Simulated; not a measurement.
Results of a calculation; reference values are marked as such.
All-electron atom: Po II in [Hg] 6p3.

Code: a radial shooting solver on a logarithmic mesh with Libxc functionals. Model: scalar-relativistic Kohn-Sham, r2SCAN, spin-unpolarised, spherical densities, finite nucleus; meta-GGA in the generalised Kohn-Sham scheme; Fermi nuclear charge, rms radius 5.5628 fm.

Energy parts (eV):
total: -603758.70
kinetic: 686793.10
electron-nucleus: -1509856.08
Hartree: 230272.94
exchange-correlation: -10968.66

Orbitals (lengths in bohr, moments of r in powers of bohr; <r^-3> diverges for s and p1/2; r(90%) holds 90 % of the orbital's charge):
| orbital | occ. | eigenvalue (eV) | <r> | r(90%) | <r^4> | <r^-3> |
|---|---|---|---|---|---|---|
| 1s | 2 | -93331.93 | 0.01554 | 0.0285 | 3.139e-07 | - |
| 2s | 2 | -16883.93 | 0.06538 | 0.102 | 0.00004481 | - |
| 2p | 6 | -14404.87 | 0.05968 | 0.0975 | 0.00003782 | 32580 |
| 3s | 2 | -4116.881 | 0.1686 | 0.247 | 0.001596 | - |
| 3p | 6 | -3408.173 | 0.1710 | 0.256 | 0.001804 | 7648 |
| 3d | 10 | -2704.818 | 0.1552 | 0.240 | 0.001389 | 910.7 |
| 4s | 2 | -971.5819 | 0.3700 | 0.529 | 0.03424 | - |
| 4p | 6 | -738.4634 | 0.3950 | 0.571 | 0.04614 | 1903 |
| 4d | 10 | -473.7540 | 0.4141 | 0.615 | 0.06121 | 202.2 |
| 4f | 14 | -183.7214 | 0.4291 | 0.676 | 0.09171 | 42.04 |
| 5s | 2 | -183.6720 | 0.8120 | 1.15 | 0.7784 | - |
| 5p | 6 | -117.4157 | 0.9220 | 1.32 | 1.348 | 370.9 |
| 5d | 10 | -42.7159 | 1.171 | 1.75 | 4.137 | 27.58 |
| 6s | 2 | -25.5150 | 2.031 | 2.95 | 32.47 | - |
| 6p | 3 | -13.1373 | 2.608 | 3.83 | 92.38 | 38.74 |

The highest occupied level is 6p at -13.137 eV. The electron density at the nucleus is 3.486e+06 e/bohr^3 (large components only).

Timing: the run behind this needed 0.21 s on one thread (processor not recorded).
